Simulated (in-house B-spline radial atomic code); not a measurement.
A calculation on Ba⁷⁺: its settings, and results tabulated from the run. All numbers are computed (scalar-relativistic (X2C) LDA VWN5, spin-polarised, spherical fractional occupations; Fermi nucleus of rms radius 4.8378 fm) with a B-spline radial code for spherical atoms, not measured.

Command:
```bash
python run_scf.py task.json out
```
Settings (nuclear radius in fm, mass in u):
```
Z                56
configuration    [Kr] 4d10 5s2 5p1
hamiltonian      x2c
method           lda,vwn
spin_polarised   True
nucleus          fermi
rms_radius       4.8378
atomic_mass      137.90525
speed_of_light   137.035999084
```

Output (hartree, bohr):
```
 radial grid: 67 intervals, B-splines of order 8, outer radius 18.8312 bohr

 iter        energy (Eh)    residual
    1       -8086.508470    1.31e+00
    2       -8105.722211    8.01e-01
    3       -8115.431664    1.92e-01
    4       -8116.016776    4.62e-02
    5       -8116.039310    2.40e-02
    6       -8116.048461    4.20e-03
    7       -8116.048586    1.22e-04
    8       -8116.048586    2.87e-06
    9       -8116.048586    1.05e-07

 total energy                     -8116.04859
 kinetic                            8663.7595
 electron-nucleus                 -19590.7807
 Hartree                            3001.0858
 exchange-correlation               -190.1132

 orbital      occ     eigenvalue          <r>       <r^2>       <1/r>       r_max
 1s up      1.000     -1368.0381    0.0249642 0.000855779     64.0428     0.01568
 1s down    1.000     -1368.0349    0.0249641 0.000855777     64.0428     0.01568
 2s up      1.000      -219.0433     0.109273   0.0141475     14.6368     0.09287
 2s down    1.000      -219.0415     0.109273   0.0141475     14.6368     0.09287
 2p up      3.000      -197.0900    0.0958778   0.0112362     13.3559     0.07427
 2p down    3.000      -197.0873    0.0958781   0.0112363     13.3558     0.07427
 3s up      1.000       -48.7915     0.292058    0.097603     5.19398      0.2668
 3s down    1.000       -48.7887     0.292053   0.0975995     5.19401      0.2668
 3p up      3.000       -41.7263     0.289808   0.0974694     4.81422      0.2607
 3p down    3.000       -41.7233     0.289804   0.0974655     4.81427      0.2607
 3d up      5.000       -31.3302     0.266655   0.0839503     4.53606      0.2149
 3d down    5.000       -31.3273     0.266648   0.0839452     4.53613      0.2149
 4s up      1.000       -12.1146     0.672524    0.510598     2.12984      0.6247
 4s down    1.000       -12.1086     0.672369    0.510297     2.13011      0.6247
 4p up      3.000        -9.8193     0.712493    0.577276     1.93861      0.6525
 4p down    3.000        -9.8127     0.712121    0.576551     1.93933      0.6525
 4d up      5.000        -6.4540     0.790601    0.723776     1.67494      0.6927
 4d down    5.000        -6.4448     0.789241     0.72094     1.67724      0.6926
 5s up      1.000        -4.0948      1.49079     2.47421    0.902651       1.403
 5s down    1.000        -4.0520       1.4883     2.46768    0.905494       1.399
 5p up      1.000        -3.4286       1.6379      2.9925    0.808752       1.537

 Slater integrals (Eh)
   F0(5s up,5s up)               0.601905
   F0(5s up,5s down)             0.602403
   F0(5s up,5p up)               0.572263
   G1(5s up,5p up)               0.390103
   F0(5s down,5s down)           0.602904
   F0(5s down,5p up)             0.572650
   F0(5p up,5p up)               0.547833
   F2(5p up,5p up)               0.299295
```


One-electron X2C: radii and densities carry no picture-change correction, so inner-shell <1/r> comes out high (for 1s by about 2 % at Z = 33, 5 % at 54, 10 % at 75, 30 % at 118) and <r> low.

Timing: a run of the calculation behind this took 0.33 s (wall time) on one thread (processor not recorded).
